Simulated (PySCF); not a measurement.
Two species compared at the same levels of theory.

First species: C8H7N.
Atom-mapped SMILES: `[N:1]#[C:2][C:3]1=[CH:4][CH2:5][CH:6]=[CH:7][CH:8]=[CH:9]1` (hydrogens: H10 on C4; H11, H12 on C5; H13 on C6; H14 on C7; H15 on C8; H16 on C9)

Second species: 3-dimethylamino-1-propyne, C5H9N.
SMILES with atom numbers: `[CH:1]#[C:2][CH2:3][N:4]([CH3:5])[CH3:6]` (hydrogens: H7 on C1; H8, H9 on C3; H10, H11, H12 on C5; H13, H14, H15 on C6)

Geometry (GFN2-xTB, Å), atoms numbered from 1 in this order:
```
atom  x, y, z in Å
C1     1.5569   -2.4949   -0.8938
C2     0.8027   -1.7542   -0.3332
C3    -0.0951   -0.8460    0.3560
N4    -0.4739    0.2773   -0.4899
C5     0.6687    1.0973   -0.8292
C6    -1.5251    1.0612    0.1180
H7     2.2052   -3.1552   -1.3879
H8     0.3923   -0.5131    1.2947
H9    -1.0051   -1.3954    0.6201
H10    0.3561    1.8666   -1.5338
H11    1.4243    0.4730   -1.3025
H12    1.1165    1.5874    0.0516
H13   -1.2161    1.5318    1.0668
H14   -1.8231    1.8471   -0.5748
H15   -2.3887    0.4251    0.3102
```

Levels: CAM-B3LYP/def2-SVPD for dipole moment, HOMO energy, LUMO energy, HOMO–LUMO gap, static isotropic polarisability and electronic spatial extent ⟨r²⟩ about the centre of nuclear charge; TDDFT CAM-B3LYP/def2-SVPD for lowest singlet excitation; TDA CAM-B3LYP/def2-SVPD for lowest triplet excitation (Tamm–Dancoff); GFN2-xTB for rotational constant A and rotational constant C. Geometries: GFN2-xTB. Each structure is a single optimised conformer of the isolated species, non-relativistic unless stated. Electronic properties by PySCF.

The conformers computed, where there is a choice (atom-mapped SMILES and torsion angles):
- `[CH:1]#[C:2][CH2:3][N:4]([CH3:5])[CH3:6]`: C2–C3–N4–C5 -64°

Values for the first species:

- Dipole moment: 4.86 D
- HOMO energy: -8.48 eV
- LUMO energy: -0.55 eV
- HOMO–LUMO gap: 7.93 eV
- Lowest singlet excitation: 4.92 eV
- Lowest triplet excitation (Tamm–Dancoff): 3.25 eV
- Static isotropic polarisability: 94.7 au
- Electronic spatial extent ⟨r²⟩ about the centre of nuclear charge: 1135 bohr²
- Rotational constant A: 3.460 GHz
- Rotational constant C: 1.033 GHz

Task: Estimate the same properties for the second species, and the change in each.

Result: 
| property | first | second | second less first |
| --- | --- | --- | --- |
| dipole moment | 4.86 D | 0.97 D | -3.89 D |
| HOMO energy | -8.48 eV | -7.82 eV | +0.66 eV |
| LUMO energy | -0.55 eV | 1.32 eV | +1.87 eV |
| HOMO–LUMO gap | 7.93 eV | 9.14 eV | +1.21 eV |
| lowest singlet excitation | 4.92 eV | 6.13 eV | +1.21 eV |
| lowest triplet excitation (Tamm–Dancoff) | 3.25 eV | 5.50 eV | +2.25 eV |
| static isotropic polarisability | 94.7 au | 68.2 au | -26.5 au |
| electronic spatial extent ⟨r²⟩ about the centre of nuclear charge | 1135 bohr² | 686 bohr² | -449 bohr² |
| rotational constant A | 3.460 GHz | 8.185 GHz | +4.725 GHz |
| rotational constant C | 1.033 GHz | 1.861 GHz | +0.828 GHz |

On the first: The 8 singlets span 4.92 to 7.11 eV, and their oscillator strengths add up to 0.77.

On the second: No computed singlet falls in the visible range (750 to 380 nm, 1.65 to 3.26 eV); S1 lies 2.87 eV above its blue end. S1 lies 3.01 eV below the HOMO–LUMO gap; its leading configuration is HOMO→LUMO, weight 0.85.

Run times: of two timed runs behind this (TDDFT CAM-B3LYP/def2-SVPD; inputs of 15 to 16 atoms), the shorter took 32 s of wall time and the longer 66 s, on one thread (processor not recorded).
